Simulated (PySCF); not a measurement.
Isomers of C3H11ClSi3, one GFN2-xTB conformer each. Single-point energies are computed at PBE0/pcSseg-1 (PySCF, gas phase, no added dispersion term), electronic only.

Problem. Rank them by PBE0/pcSseg-1 energy, lowest first (kcal/mol).
A. `[CH2:1]=[C:2]([CH3:3])[Si@@H:4]([Cl:5])[SiH2:6][SiH3:7]` with C1–C2–Si4–Cl5 -13°, C2–Si4–Si6–Si7 -103°
B. `[CH3:1][C@@H:2]1[SiH2:3][CH2:4][Si@H:5]1[SiH2:6][Cl:7]` with C4–Si5–Si6–Cl7 -93°, C1–C2–Si3–C4 -128°, C2–Si3–C4–Si5 6°, Si3–C4–Si5–Si6 -122°, C1–C2–Si5–C4 128°
C. `[CH2:1]=[CH:2][CH2:3][SiH2:4][SiH2:5][SiH2:6][Cl:7]` with C1–C2–C3–Si4 103°, C2–C3–Si4–Si5 -174°, C3–Si4–Si5–Si6 62°, Si4–Si5–Si6–Cl7 -48°
D. `[CH3:1][Si@@H:2]1[SiH2:3][CH2:4][Si@@H:5]1[CH2:6][Cl:7]` with C4–Si5–C6–Cl7 -167°, C1–Si2–Si3–C4 -123°, Si2–Si3–C4–Si5 8°, Si3–C4–Si5–C6 104°, C1–Si2–Si5–C4 124°
E. `[SiH3:1][C@@H:2]1[CH2:3][CH2:4][Si@H:5]1[SiH2:6][Cl:7]` with C4–Si5–Si6–Cl7 72°, Si1–C2–C3–C4 -139°, C2–C3–C4–Si5 13°, C3–C4–Si5–Si6 -128°, Si1–C2–Si5–C4 132°

Solution. B (0.0), E (13.2), A (13.5), C (15.7), D (21.7).

Neighbours under 2.5 kcal/mol apart ([SiH3][C@@H]1CC[Si@H]1[SiH2]Cl and C=C(C)[Si@@H](Cl)[SiH2][SiH3]; C=C(C)[Si@@H](Cl)[SiH2][SiH3] and C=CC[SiH2][SiH2][SiH2]Cl) can change places with a better method, another conformer or zero-point energy. GFN2-xTB itself gives, in the same order: 5.2, 0.0, 10.5, 11.6, 47.2. GFN2-xTB puts [SiH3][C@@H]1CC[Si@H]1[SiH2]Cl lowest instead; measured from each level's own lowest isomer, the values differ by up to 25.5 kcal/mol (C[Si@@H]1[SiH2]C[Si@@H]1CCl: 47.2 against 21.7).

Problem. Which frontier levels, dipoles and rotational constants go with these structures?

Solution. 
```json
{"SMILES": "C[C@@H]1[SiH2]C[Si@H]1[SiH2]Cl", "HOMO (eV, PBE0/pcSseg-1)": "-7.46", "LUMO (eV)": "-0.88", "dipole (D)": "1.99", "A, B, C (MHz)": "2539, 551.3, 498.7"}
{"SMILES": "[SiH3][C@@H]1CC[Si@H]1[SiH2]Cl", "HOMO (eV, PBE0/pcSseg-1)": "-7.82", "LUMO (eV)": "-0.96", "dipole (D)": "1.50", "A, B, C (MHz)": "1739, 633.7, 564.6"}
{"SMILES": "C=C(C)[Si@@H](Cl)[SiH2][SiH3]", "HOMO (eV, PBE0/pcSseg-1)": "-7.63", "LUMO (eV)": "-0.85", "dipole (D)": "1.89", "A, B, C (MHz)": "1463, 733.9, 590.8"}
{"SMILES": "C=CC[SiH2][SiH2][SiH2]Cl", "HOMO (eV, PBE0/pcSseg-1)": "-7.14", "LUMO (eV)": "-0.86", "dipole (D)": "1.45", "A, B, C (MHz)": "1495, 651.4, 483.4"}
{"SMILES": "C[Si@@H]1[SiH2]C[Si@@H]1CCl", "HOMO (eV, PBE0/pcSseg-1)": "-7.53", "LUMO (eV)": "-0.89", "dipole (D)": "1.51", "A, B, C (MHz)": "1736, 777.8, 609.4"}
```

Time and hardware: 5 timed runs behind this (PBE0/pcSseg-1 NMR shielding; inputs of 18 atoms) took 63 to 85 s of wall time each (median 81 s), on one thread of Arm Neoverse N1. The hosts were shared with other jobs, which can slow a run.
